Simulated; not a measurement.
Mulliken charges of CH6Si2Te (`C1[SiH2][SiH2][Te]1`) from ωB97M-V/def2-TZVPP (PBE0-D4/def2-TZVP geometry).

```tsv
atom	x (Å)	y (Å)	z (Å)	charge (e)
C1	-1.104	0.726	-0.704	-0.468
Si2	-0.469	-0.927	-0.048	0.156
Si3	1.471	0.021	0.832	0.043
Te4	0.774	1.829	-0.770	0.000
H5	-1.544	0.685	-1.700	0.159
H6	-1.780	1.244	-0.026	0.175
H7	-0.098	-1.805	-1.191	-0.010
H8	-1.427	-1.669	0.822	-0.028
H9	1.474	0.451	2.257	-0.015
H10	2.785	-0.605	0.531	-0.012
```

By hand: the dipole of these point charges (1 e Å = 4.8032 D).

Σ q r = (-0.065, -0.092, 0.032) e Å, of length 0.117 e Å = 0.56 D.

How does the dipole of the full density compare? (Best estimate.)

The calculation gave: (-0.148, -0.116, 0.068) e Å, 0.96 D; the point charges give 0.58 times that, at 16° from its direction.

Point charges leave out the atoms' own dipoles, such as those of lone pairs, and Mulliken's split depends on the basis, so the two needn't agree.

Wall times of runs on this molecule (10 atoms): PBE0-D4/def2-TZVPP single point, 3.1 s; wB97M-V/def2-TZVPP single point, 12 s; PBE0-D4/def2-TZVP relaxation, 34 s. They ran on 4 threads of Arm Neoverse V2. The hosts were shared, so the times are rough. The program was a development build.
